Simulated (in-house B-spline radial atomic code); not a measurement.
# Neutral seaborgium: [Xe] 4f14 (5d3/2)3 (5d5/2)6 5f14 6s2 6p6 (6d5/2)4 7s2 (9p1/2)1 (an excited or competing configuration)

Computed with a radial B-spline atomic code at the basis-set limit: Dirac-Hartree-Fock, average of the jj configuration, Fermi nucleus of rms radius 5.96664 fm.

Effective charges: Z_r = [3n² - l(l+1)]/(2<r>) from the radius, Z_e = n√(-2ε) from the energy, and Slater's rules. Values are occupation-weighted means over j. An effective charge above Z reflects the relativistic contraction of the inner shells.

```csv
shell,electrons,ε (eV),<r> (bohr),Z_r,Z_e,Slater
1s,2,-166120,0.01088,137.90,110.50,105.70
2s,2,-33109,0.04469,134.26,98.66,101.85
2p,6,-26772,0.04349,114.97,88.72,101.85
3s,2,-8841.6,0.1175,114.89,76.48,94.75
3p,6,-7088.4,0.1239,100.87,68.48,94.75
3d,10,-5515.1,0.116,90.49,60.40,84.85
4s,2,-2506.7,0.2527,94.97,54.29,78.25
4p,6,-1921.2,0.2755,83.48,47.53,78.25
4d,10,-1334.9,0.2881,72.89,39.62,66.85
4f,14,-822.15,0.276,65.23,31.09,55.45
5s,2,-641.24,0.5091,73.65,34.33,48.35
5p,6,-444.52,0.5744,63.54,28.58,48.35
5d,9,-236.63,0.6637,51.98,20.85,35.20
6s,2,-119.16,1.08,49.98,17.76,17.20
6p,6,-64.791,1.331,39.82,13.09,17.20
5f,14,-56.222,0.8386,37.56,10.16,24.45
6d,4,-15.856,2.069,24.65,6.48,5.95
7s,2,-15.498,2.799,26.26,7.47,4.45
9p,1,-0.90501,21.89,5.50,2.32,1.00
```

The least bound orbital is 9p1/2 at -0.905 eV, and it is also the most diffuse (<r> = 21.89 bohr). The part-filled 5d shell lies below the filled 7s shell in orbital energy.

For the 1s electron the small component carries 17.9 % of the norm, the zero-frequency Breit interaction raises the level by 852.5 eV, self-energy by 643.8 eV, and vacuum polarisation lowers it by 203 eV.

Time and hardware: the calculation behind this needed 6.5 s (wall time) on one thread (processor not recorded).
